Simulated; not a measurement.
## Cost against result

Saddle point of C5H14FSi, doublet (C₄H₁₂Si (C[Si](C)(C)C) + CH₂F ([CH2][F]) → C₄H₁₁Si ([CH2][Si]([CH3])([CH3])[CH3]) + CH₃F ([CH3][F]); bonds formed: H1–C7; bonds broken: H1–C2), PBE0-D4/def2-TZVP structure:

| atom | x (Å) | y (Å) | z (Å) |
| --- | --- | --- | --- |
| H1 | -0.8797 | 1.4719 | 0.7683 |
| C2 | -1.3758 | 0.2779 | 0.4256 |
| Si3 | 0.0414 | -0.7091 | -0.2814 |
| C4 | 1.3683 | -0.8942 | 1.0283 |
| C5 | 0.7277 | 0.1935 | -1.7731 |
| C6 | -0.5626 | -2.4098 | -0.8038 |
| C7 | -0.3741 | 2.6878 | 1.1167 |
| F8 | 0.9518 | 2.6562 | 0.8203 |
| H9 | -2.1735 | 0.5499 | -0.2683 |
| H10 | -1.7947 | -0.0782 | 1.3687 |
| H11 | 0.9793 | -1.4000 | 1.9165 |
| H12 | 1.7513 | 0.0824 | 1.3343 |
| H13 | 2.2099 | -1.4830 | 0.6531 |
| H14 | 1.5519 | -0.3657 | -2.2245 |
| H15 | 1.1054 | 1.1794 | -1.4911 |
| H16 | -0.0398 | 0.3303 | -2.5400 |
| H17 | -1.3435 | -2.3361 | -1.5653 |
| H18 | -0.9740 | -2.9619 | 0.0452 |
| H19 | 0.2581 | -3.0006 | -1.2217 |
| H20 | -0.8950 | 3.4217 | 0.5019 |
| H21 | -0.5326 | 2.7876 | 2.1905 |

Barriers are electronic and count from the start structure reached by relaxing down the imaginary mode. Spin–orbit coupling is left out.

Computed with an electronic-structure code (basis: as named in each row); correlated methods freeze the cores; orbitals are unrestricted. B3LYP uses VWN-RPA correlation. Extrapolation: Hartree–Fock as exp(−7.88 √X), correlation as X^−2.97.

Times are rough, for one single point on 4 threads of a shared host (AMD EPYC 7R13), with one NVIDIA H100 (or a share of it) where marked.

The estimate by CCSD(T) at an estimated basis limit (MP2 extrapolated from triple and quadruple zeta, plus CCSD(T) − MP2 in triple zeta) is 69.9 kJ/mol.

| method | basis | time (s) | barrier (kJ/mol) | method less estimate |
| --- | --- | --- | --- | --- |
| HF | STO-3G | under 1 | 124.5 | 54.6 |
| PBE-D4 | STO-3G | 1 | 32.1 | -37.8 |
| SPW92 | def2-SVP | 2 | 14.3 | -55.6 |
| B3LYP-D4 | 6-31G | 3 | 52.0 | -17.9 |
| PBE-D4 | def2-SVP | 3 | 36.3 | -33.6 |
| PBE0-D4 | def2-SVP | 4 | 52.3 | -17.6 |
| SPW92 | def2-TZVPP | 5 (H100) | 17.9 | -52.0 |
| BHLYP-D4 | def2-TZVPP | 5 (H100) | 74.5 | 4.6 |
| PBE-D4 | def2-TZVPP | 6 (H100) | 40.7 | -29.2 |
| BLYP-D4 | def2-TZVPP | 6 (H100) | 45.3 | -24.5 |
| B3LYP-D4 | def2-TZVPP | 6 (H100) | 57.1 | -12.8 |
| r2SCAN0-D4 | def2-TZVPP | 6 (H100) | 64.7 | -5.2 |
| RPA on PBE | def2-TZVPP | 6 (H100) | 70.7 | 0.9 |
| CAM-B3LYP-D4 | def2-TZVPP | 6 (H100) | 65.7 | -4.2 |
| r2SCAN-D4 | def2-TZVPP | 6 (H100) | 53.2 | -16.7 |
| B97M-V | def2-TZVPP | 8 (H100) | 59.6 | -10.3 |
| wB97X-V | def2-TZVPP | 8 (H100) | 66.7 | -3.2 |
| PBE-QIDH | def2-TZVPP | 8 (H100) | 70.5 | 0.6 |
| PBE0-D4 | def2-TZVPP | 8 (H100) | 56.1 | -13.8 |
| CCSD(T) | def2-SVP | 9 (H100) | 73.9 | 4.0 |
| MP2 | def2-QZVPP | 9 (H100) | 76.7 | 6.8 |
| B2PLYP | def2-TZVPP | 9 (H100) | 68.6 | -1.3 |
| wB97M-V | def2-TZVPP | 13 (H100) | 70.3 | 0.5 |
| wB97M-V | def2-SVP | 14 | 64.9 | -5.0 |
| CCSD(T) | def2-TZVPP | 140 (H100) | 71.3 | 1.4 |

All methods are single points on the PBE0-D4 structures.

The T1 diagnostic stays at or below 0.013. ⟨S²⟩ of the unrestricted Hartree–Fock references: 0.76 to 0.79 (a pure state has 0.75).

Radical steps of this kind take place in plasma deposition and etching.

Labels in which every atom is bracketed show which atoms are joined, not bond orders.
